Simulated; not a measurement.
All-electron atom: Ra1.5+ in [Hg] 7s2 6p(up 2.5, down 2) (fractional occupations, a model configuration).

Calculated with a radial shooting solver on a logarithmic mesh with Libxc functionals: scalar-relativistic Kohn-Sham, PBE, spin-polarised, spherical densities, finite nucleus; Fermi nuclear charge, rms radius 5.7211 fm.

Energy parts (eV):
part                       energy
total                  -679241.90
kinetic                 784411.07
electron-nucleus      -1706277.55
Hartree                 254476.92
exchange-correlation    -11852.34

Orbitals (lengths in bohr, moments of r in powers of bohr; r(90%) holds 90 % of the orbital's charge):
\begin{tabular}{lrrrrrr}
orbital & occ. & eigenvalue (eV) & <r^4> & r(90%) & <1/r> & <r> \\ \hline
1s up & 1 & -104136.1 & 2.475e-07 & 0.0269 & 113.5 & 0.01457 \\
1s down & 1 & -104136.1 & 2.475e-07 & 0.0269 & 113.5 & 0.01457 \\
2s up & 1 & -19153.20 & 0.00003462 & 0.0954 & 26.72 & 0.06121 \\
2s down & 1 & -19153.19 & 0.00003462 & 0.0954 & 26.72 & 0.06121 \\
2p up & 3 & -16149.83 & 0.00003024 & 0.0922 & 22.83 & 0.05640 \\
2p down & 3 & -16149.82 & 0.00003024 & 0.0922 & 22.83 & 0.05640 \\
3s up & 1 & -4763.220 & 0.001227 & 0.232 & 9.882 & 0.1579 \\
3s down & 1 & -4763.210 & 0.001227 & 0.232 & 9.882 & 0.1579 \\
3p up & 3 & -3918.967 & 0.001420 & 0.241 & 8.773 & 0.1611 \\
3p down & 3 & -3918.956 & 0.001420 & 0.241 & 8.773 & 0.1611 \\
3d up & 5 & -3133.737 & 0.001092 & 0.226 & 8.181 & 0.1463 \\
3d down & 5 & -3133.726 & 0.001092 & 0.226 & 8.181 & 0.1463 \\
4s up & 1 & -1180.458 & 0.02552 & 0.492 & 4.293 & 0.3439 \\
4s down & 1 & -1180.441 & 0.02551 & 0.492 & 4.293 & 0.3439 \\
4p up & 3 & -904.0615 & 0.03484 & 0.533 & 3.815 & 0.3687 \\
4p down & 3 & -904.0435 & 0.03484 & 0.533 & 3.815 & 0.3687 \\
4d up & 5 & -608.1436 & 0.04479 & 0.569 & 3.443 & 0.3842 \\
4d down & 5 & -608.1236 & 0.04479 & 0.569 & 3.443 & 0.3842 \\
4f up & 7 & -288.3218 & 0.05755 & 0.605 & 3.087 & 0.3876 \\
4f down & 7 & -288.3001 & 0.05754 & 0.605 & 3.087 & 0.3876 \\
5s up & 1 & -257.8217 & 0.5050 & 1.03 & 1.891 & 0.7317 \\
5s down & 1 & -257.7754 & 0.5049 & 1.03 & 1.891 & 0.7317 \\
5p up & 3 & -175.2593 & 0.8420 & 1.18 & 1.634 & 0.8252 \\
5p down & 3 & -175.2144 & 0.8411 & 1.18 & 1.634 & 0.8251 \\
5d up & 5 & -84.7327 & 1.941 & 1.46 & 1.325 & 0.9932 \\
5d down & 5 & -84.6532 & 1.932 & 1.45 & 1.326 & 0.9923 \\
6s up & 1 & -49.4441 & 13.03 & 2.33 & 0.7934 & 1.645 \\
6s down & 1 & -49.0920 & 13.01 & 2.33 & 0.7947 & 1.643 \\
6p up & 2.5 & -30.1353 & 29.87 & 2.88 & 0.6403 & 2.004 \\
6p down & 2 & -29.7522 & 30.23 & 2.89 & 0.6396 & 2.008 \\
7s up & 1 & -12.2845 & 373.2 & 5.41 & 0.3299 & 3.826 \\
7s down & 1 & -12.2118 & 379.2 & 5.43 & 0.3280 & 3.842 \\
\end{tabular}

The highest occupied level is 7s down at -12.212 eV. The electron density at the nucleus is 4.848e+06 e/bohr^3 (large components only). The density falls to 0.001 e/bohr^3 at r = 5.09 bohr. Summed over all electrons, <r^2> = 81.90 bohr^2, which gives a Langevin (diamagnetic) susceptibility term of -64.9 x 10^-6 cm^3/mol.

Timing: the run behind this took 0.37 s of wall time on one thread (processor not recorded).
